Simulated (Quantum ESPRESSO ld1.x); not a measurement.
Problem. Th V, configuration [Rn]. Method: Dirac Kohn-Sham, HCTH/120, spin-unpolarised, spherical densities, point nucleus; computed with ld1.x of Quantum ESPRESSO 7.5.

Spin-orbit splittings of the eigenvalues, e(l+1/2) - e(l-1/2), with zeta = 2 splitting/(2l+1) and mean radii in bohr:

| shell | occ. | splitting (eV) | zeta (eV) | <r> j=l-1/2 | <r> j=l+1/2 |
|---|---|---|---|---|---|
| 2p | 6 | ? | ? | 0.04745 | 0.05741 |
| 3p | 6 | 787.0 | 524.6 | 0.1430 | 0.1609 |
| 3d | 10 | 161.7 | 64.69 | 0.1389 | 0.1442 |
| 4p | 6 | 203.3 | 135.5 | 0.3300 | 0.3661 |
| 4d | 10 | 37.66 | 15.07 | 0.3638 | 0.3747 |
| 4f | 14 | 9.633 | 2.752 | 0.3666 | 0.3721 |
| 5p | 6 | 46.85 | 31.23 | 0.7269 | 0.8057 |
| 5d | 10 | 6.935 | 2.774 | 0.9090 | 0.9370 |
| 6p | 6 | 8.553 | 5.702 | 1.669 | 1.856 |

Estimate the 2p splitting.

Solution. 3434 eV (zeta = 2289 eV).

The run behind this needed 0.88 s on one thread of Intel Xeon at 2.6 GHz. The host was shared, so the time is rough.
